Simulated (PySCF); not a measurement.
## CH12Ge3OSi

CH12Ge3OSi is a small molecule, neutral, singlet. The structure, one conformer, was relaxed in the gas phase by PBE0-D3(BJ)/def2-SVP. No frequency run checks that it is a minimum.

SMILES: C[Si]([GeH3])([GeH3])[O][GeH3]

Coordinates in Å:
```
Si1    -0.161   -0.217    0.316
Ge2    -1.345    1.605   -0.695
Ge3    -1.519   -2.175    0.295
O4      1.204   -0.599   -0.566
Ge5     2.417    0.295   -1.510
C6      0.311    0.257    2.072
H7     -1.639    1.335   -2.185
H8     -0.547    2.925   -0.608
H9     -2.693    1.827    0.022
H10    -0.780   -3.359    0.953
H11    -2.839   -1.952    1.063
H12    -1.872   -2.576   -1.151
H13     1.703    1.431   -2.268
H14     3.043   -0.721   -2.475
H15     3.468    0.868   -0.541
H16     0.967    1.142    2.075
H17     0.849   -0.571    2.561
H18    -0.584    0.490    2.670
```

Shieldings: GIAO PBE0/pcSseg-1. Shifts are against computed references at the same level: C TMS (σ 184.4 ppm), H TMS (σ 31.27 ppm), Si TMS (σ 352.0 ppm). Core levels by delta-SCF with SCAN, pcX-2 on the ionised atom and pcseg-1 elsewhere, spin-free X2C (2p3/2 is the spin-free 2p value less a third of a first-order spin-orbit splitting); from the vacuum level, for chosen atoms.

**Question.** Give the shieldings and core levels atom by atom.

**Answer.** 
```json
{"atoms": "Si1", "bonded to": "1 C + 2 Ge + 1 O", "σ (ppm)": "321.4", "δ (ppm)": "30.6", "core level (eV)": "2p3/2 106.54"}
{"atoms": "Ge2", "bonded to": "1 Si + 3 H", "σ (ppm)": "1681.3", "δ (ppm)": "-", "core level (eV)": "-"}
{"atoms": "Ge3", "bonded to": "1 Si + 3 H", "σ (ppm)": "1670.6", "δ (ppm)": "-", "core level (eV)": "-"}
{"atoms": "O4", "bonded to": "1 Ge + 1 Si", "σ (ppm)": "318.2", "δ (ppm)": "-", "core level (eV)": "1s 537.06"}
{"atoms": "Ge5", "bonded to": "1 O + 3 H", "σ (ppm)": "1411.9", "δ (ppm)": "-", "core level (eV)": "-"}
{"atoms": "C6", "bonded to": "1 Si + 3 H", "σ (ppm)": "178.1", "δ (ppm)": "6.3", "core level (eV)": "1s 290.05"}
{"atoms": "H7 H8 H9", "bonded to": "1 Ge", "σ (ppm)": "27.74", "δ (ppm)": "3.52", "core level (eV)": "-"}
{"atoms": "H10 H11 H12", "bonded to": "1 Ge", "σ (ppm)": "27.77", "δ (ppm)": "3.49", "core level (eV)": "-"}
{"atoms": "H13 H14 H15", "bonded to": "1 Ge", "σ (ppm)": "26.15", "δ (ppm)": "5.12", "core level (eV)": "-"}
{"atoms": "H16 H17 H18", "bonded to": "1 C", "σ (ppm)": "30.59", "δ (ppm)": "0.68", "core level (eV)": "-"}
```

Values are those of this one static structure, with the three H of a rotating XH3 group averaged; atoms that internal rotation interchanges would show their mean in an NMR spectrum.

**Question.** By CAM-B3LYP/def2-SVPD (TDDFT singlets, Tamm-Dancoff triplets, ionisation by delta-SCF), where does absorption start, and what does vertical ionisation take?

**Answer.** The lowest singlet lies at 5.87 eV (f 0.019), the strongest of the first 6 at 7.23 eV (f 0.256), the lowest triplet at 5.32 eV; vertical ionisation takes 8.98 eV.

Shieldings and excitations lack spin-orbit coupling, which matters at and next to atoms heavier than Zn.

The 3 runs behind this took 7 min in all, one thread each of Arm Neoverse V2 on a shared host, launched as `OMP_NUM_THREADS=1 python cluster_run.py task.json out`.
